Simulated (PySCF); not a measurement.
Geometry (Å), atoms numbered from 1 in this order:
```xyz
29

Mo   -0.295   -0.349   -0.030
C     0.488   -0.055    2.152
C     1.817    0.449    2.608
C    -0.680    0.732    1.925
C    -1.760   -0.164    1.627
C    -1.258   -1.505    1.652
C     0.127   -1.419    1.974
H     2.629   -0.204    2.263
H     1.849    0.483    3.710
H     2.009    1.462    2.230
H    -0.740    1.814    2.021
H    -2.794    0.127    1.455
H    -1.827   -2.421    1.516
H     0.807   -2.262    2.080
C     0.241    0.550   -2.122
C     1.511    1.198   -2.565
C    -0.103   -0.820   -2.285
C    -1.445   -1.027   -1.849
C    -1.933    0.244   -1.404
C    -0.889    1.214   -1.561
H     1.748    2.072   -1.943
H     1.418    1.535   -3.610
H     2.356    0.498   -2.506
H     0.557   -1.584   -2.690
H    -2.002   -1.958   -1.913
H    -2.941    0.449   -1.048
H    -0.955    2.281   -1.358
H     1.248    0.297   -0.029
H     0.697   -1.680   -0.265
```

Geometry: PBE0-D3(BJ)/def2-SVP; GIAO shifts from PySCF 2.14, gas phase, scalar relativity only through the core potential, averaged over equivalent atoms.

At PBE0/pcSseg-1 (def2-TZVP on Mo) (324 basis functions):
| atoms | δ (ppm) |
| --- | --- |
| C2/C15 | 108.0 |
| C4/C7/C17/C20 | 81.1 |
| C5/C6/C18/C19 | 71.3 |
| C3/C16 | 19.8 |
| H11/H14/H24/H27 | 4.55 |
| H12/H13/H25/H26 | 3.96 |
| H8/H9/H10/H21/H22/H23 | 1.84 |
| H28/H29 | -8.46 |

δ = σ(ref) − σ, references computed at the same level: TMS for ¹³C (184.41 ppm) and ¹H (31.27 ppm).

Estimate the result of repeating the calculation with B3LYP/pcSseg-1 (def2-TZVP on Mo).

Answers


```tsv
atoms	δ at B3LYP/pcSseg-1 (def2-TZVP on Mo)	change
C2/C15	110.3	+2.3
C4/C7/C17/C20	82.1	+1.0
C5/C6/C18/C19	72.4	+1.1
C3/C16	20.3	+0.5
H11/H14/H24/H27	4.52	-0.03
H12/H13/H25/H26	3.93	-0.03
H8/H9/H10/H21/H22/H23	1.86	+0.02
H28/H29	-8.40	+0.06
```

Referencing at the same level of theory: TMS for ¹³C (179.24 ppm), ¹H (31.38 ppm).

The largest change is at C2/C15 (carbon bonded to 3 C, Mo). Cost: 324 basis functions. The order of the carbon signals is the same at both levels.

Mo is described by an effective core potential, so it has no shielding of its own here; spin–orbit effects on the atoms bonded to it, which can be large, are absent, and the values of these neighbours are rough.

Wall time of the runs with 29 atoms in the input: B3LYP/pcSseg-1 Mo:def2-TZVP NMR shielding, 52 s; PBE0/pcSseg-1 Mo:def2-TZVP NMR shielding, 65 s. They ran on 2 threads of AMD EPYC 9R45. The times give a sense of scale, and aren't a controlled comparison. The hosts were shared with other jobs.
